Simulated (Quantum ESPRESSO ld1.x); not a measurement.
Cf I, configuration [Rn] 5f10 7s2. Calculated with ld1.x of Quantum ESPRESSO 7.5: Dirac Kohn-Sham, OLYP, spin-unpolarised, spherical densities, point nucleus; open shells fill j = l - 1/2 first.

Radial electron density D(r) = 4 pi r^2 rho(r):

r (bohr)  D(r) (e/bohr)
0.001196          41.14
0.001415          49.81
0.001673          59.83
0.001979          71.19
0.002341          83.79
0.00277           97.34
0.003277          111.4
0.003876          125.2
0.004585          137.9
0.005467          148.7
0.006467          155.6
0.007651          158.2
0.00905           156.3
0.01071           150.8
0.01266           143.6
0.01498           138.1
0.01772           137.8
0.02096           145.2
0.025             160.7
0.02957           178.3
0.03498           190.8
0.04138           191.3
0.04895           179.3
0.0579            163.3
0.0685            156.8
0.08103           166.9
0.09585           184.5
0.1143            188.5
0.1352            167.0
0.1599            135.7
0.1892            121.9
0.2238            131.8
0.2647            141.1
0.3132            125.1
0.3705            89.67
0.4382            60.45
0.5226            49.54
0.6182            47.66
0.7313            42.18
0.865             32.72
1.023             24.00
1.21              17.73
1.432             12.82
1.694             8.492
2.004             5.002
2.389             2.645
2.826             1.492
3.344            0.9571
3.955            0.6592
4.679            0.4223
5.535            0.2324
6.547            0.1086
7.745           0.04239
9.162           0.01298
10.92          0.002655
12.92         0.0003857

D(r) has 4 maxima, at r = 0.00777, 0.0382, 0.108, 0.263 bohr, and minima at 0.0165, 0.0674, 0.189 bohr, inside which lie 2.11, 10.81, 30.26 electrons.

The calculation behind this needed 1.3 s of wall time on one thread (processor not recorded).
